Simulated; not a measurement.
Coupled-cluster diagnostics for Nb(NMe)Cl3 (CH₃Cl₃NNb).

Geometry of the singlet (PBE-D4/def2-SVP):

```xyz
9

Nb    1.430   -0.413   -0.321
N    -0.208    0.060    0.047
C    -1.542    0.446    0.347
H    -2.035    0.888   -0.546
H    -2.142   -0.431    0.675
H    -1.560    1.202    1.163
Cl    2.785    1.011    0.893
Cl    1.661   -0.145   -2.604
Cl    1.611   -2.618    0.346
```

In the def2 sets Nb takes a core potential; there is no spin–orbit coupling. Correlated methods freeze 17 core orbitals; core or outer-core shells of Nb are correlated, in sets that lack core-valence functions.

(1) Estimate the CCSD(T) correlation energy, the shares of MP2 and (T), T1 and the reference's ⟨S²⟩ for: charge 0, singlet, own geometry in def2-SVP; charge 1, doublet, vertical in def2-SVP; and the rough time on 4 threads of Arm Neoverse V1 on a shared host.

Results:

(1) 
```
                          state     basis  correlation (eV)  MP2 share (%)  (T) share (%)     T1  ⟨S²⟩ (pure)  wall time                  remarks
charge 0, singlet, own geometry  def2-SVP           -30.368           95.3            4.3  0.018  0.00 (0.00)       25 s  restricted SCF unstable
    charge 1, doublet, vertical  def2-SVP           -29.672           92.4            4.6  0.034  0.83 (0.75)      2 min                        –
```
Customary marks for T1 are 0.02 (closed shells), 0.045 (open shells) and about 0.05 (3d metals). T1 exceeds 0.02 in 1 of 2 rows and 0.045 in 0; the higher it lies, the less the single-reference result can be trusted.
